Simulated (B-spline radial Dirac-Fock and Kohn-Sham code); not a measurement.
# Ionisation of each subshell: Fr⁷⁰⁺

System: the Fr⁷⁰⁺ ion in the configuration 1s2 2s2 2p6 3s2 3p5; nuclear rms radius 5.6951 fm (A = 223).

Calculated with an atomic code on a B-spline grid, using ΔSCF Dirac-Fock with Breit, self-energy and vacuum polarisation, finite nucleus, configuration average. The model has no electron correlation. Energies are counted from the vacuum level. Subshells whose hole state is unreliable or did not converge are left out.

All terms are in eV, carry their sign (relaxation lowers the binding energy) and add up to the binding energy; ⟨r⟩ is the mean radius of the orbital in the initial state.

```
  subshell  −ε (Koopmans)  relaxation    Breit      QED  binding energy  ⟨r⟩ (bohr)
    K (1s)       107833.9      -37.48  -395.96  -210.55        107189.9       0.015
   L1 (2s)        24566.5       -8.08   -47.78   -34.44         24476.2       0.061
L2 (2p1/2)        23886.0      -11.06   -76.57    -2.11         23796.3       0.050
   M1 (3s)         9710.1       -0.99   -11.51    -9.30          9688.3       0.150
 M2,3 (3p)         8922.2       -1.06   -12.89    -1.34          8907.0       0.154
```

For the deepest level, K (1s), the Breit terms make up -0.369 % of the binding energy, QED -0.196 % and orbital relaxation -0.035 %.

Going to the tabulated ground configuration of the next ion removes an electron from M2,3 (3p), computed at 8907.0 eV. NIST lists 8640 ± 60 eV as the ionisation energy of this species (theoretical), -266.95 eV from the computed value. Where a p, d or f shell is open in either ion the computed value averages over both j values and all terms, while the table refers to the lowest levels; that difference holds spin-orbit splitting (largest in heavy or highly charged ions), term energies where several electrons share open shells, and correlation, and it can reach 10 % or more.
